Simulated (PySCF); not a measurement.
## `Br[C@H](C#C)[C@H](F)C=C`, C6H6BrF

Molfile (atoms numbered from 1):
```
C6H6BrF
     RDKit          3D

 14 13  0  0  0  0  0  0  0  0999 V2000
    2.6386   -0.8281    0.1756 C   0  0  0  0  0  0  0  0  0  0  0  0
    1.8103    0.0359    0.1619 C   0  0  0  0  0  0  0  0  0  0  0  0
    0.8036    1.0616    0.1097 C   0  0  1  0  0  0  0  0  0  0  0  0
    0.4564    1.5685   -1.7699 Br  0  0  0  0  0  0  0  0  0  0  0  0
   -0.5336    0.6257    0.7372 C   0  0  2  0  0  0  0  0  0  0  0  0
   -0.3341    0.5474    2.1027 F   0  0  0  0  0  0  0  0  0  0  0  0
   -1.0005   -0.6970    0.2119 C   0  0  0  0  0  0  0  0  0  0  0  0
   -1.9349   -0.8211   -0.7107 C   0  0  0  0  0  0  0  0  0  0  0  0
    3.3737   -1.5752    0.2103 H   0  0  0  0  0  0  0  0  0  0  0  0
    1.1601    1.9738    0.5976 H   0  0  0  0  0  0  0  0  0  0  0  0
   -1.2858    1.4101    0.5799 H   0  0  0  0  0  0  0  0  0  0  0  0
   -0.4902   -1.5508    0.6343 H   0  0  0  0  0  0  0  0  0  0  0  0
   -2.2274   -1.7849   -1.0884 H   0  0  0  0  0  0  0  0  0  0  0  0
   -2.4370    0.0336   -1.1343 H   0  0  0  0  0  0  0  0  0  0  0  0
  1  2  3  0
  2  3  1  0
  3  4  1  0
  3  5  1  0
  5  6  1  0
  5  7  1  0
  7  8  2  0
  1  9  1  0
  3 10  1  1
  5 11  1  1
  7 12  1  0
  8 13  1  0
  8 14  1  0
M  END
```

Method: TDDFT wB97X-D/aug-cc-pVDZ circular dichroism and optical rotation, one conformer, gas phase in PySCF 2.14.0. Geometry: GFN2-xTB.

The molecule is flexible and this is one conformer; a measurement averages over conformers. The calculation is non-relativistic, which matters for the atoms heavier than Zn.

Q: Draw the ECD and absorption spectra from the lowest 16 states, each a Gaussian of half-width 0.2 eV at 1/e height.

A: 
| E (eV) | λ (nm) | Δε (L mol⁻¹ cm⁻¹) | ε (L mol⁻¹ cm⁻¹) |
| --- | --- | --- | --- |
| 4.99 | 249 | 0.00 | 0.232 |
| 5.09 | 244 | +0.02 | 3.49 |
| 5.19 | 239 | +0.10 | 32.4 |
| 5.29 | 235 | +0.34 | 184 |
| 5.39 | 230 | +0.70 | 640 |
| 5.49 | 226 | +0.68 | 1360 |
| 5.59 | 222 | -0.47 | 1790 |
| 5.69 | 218 | -2.82 | 1520 |
| 5.79 | 214 | -4.87 | 908 |
| 5.89 | 211 | -4.73 | 490 |
| 5.99 | 207 | -3.05 | 545 |
| 6.09 | 204 | -2.40 | 1520 |
| 6.19 | 200 | -3.72 | 3560 |
| 6.29 | 197 | -5.04 | 5220 |
| 6.39 | 194 | -3.87 | 4740 |
| 6.49 | 191 | -0.68 | 2830 |
| 6.59 | 188 | +1.58 | 1390 |
| 6.69 | 185 | +1.36 | 777 |
| 6.79 | 183 | +0.31 | 516 |
| 6.89 | 180 | +1.49 | 876 |
| 6.99 | 177 | +8.20 | 3210 |
| 7.09 | 175 | +21.63 | 8730 |
| 7.19 | 173 | +33.06 | 15000 |
| 7.29 | 170 | +31.15 | 17200 |
| 7.39 | 168 | +17.16 | 15700 |
| 7.49 | 166 | -13.11 | 17100 |
| 7.59 | 163 | -63.92 | 24600 |
| 7.69 | 161 | -101.04 | 31900 |

Δε uses R in velocity form, ε uses f in length form. Only the states computed contribute, so the short-wavelength end is incomplete.

Time and hardware: the PySCF run behind this (14 atoms in its input) took 3.2 min on one thread of Arm Neoverse V1, with a peak memory of 1.2 GiB. The host was shared, so the time is rough.
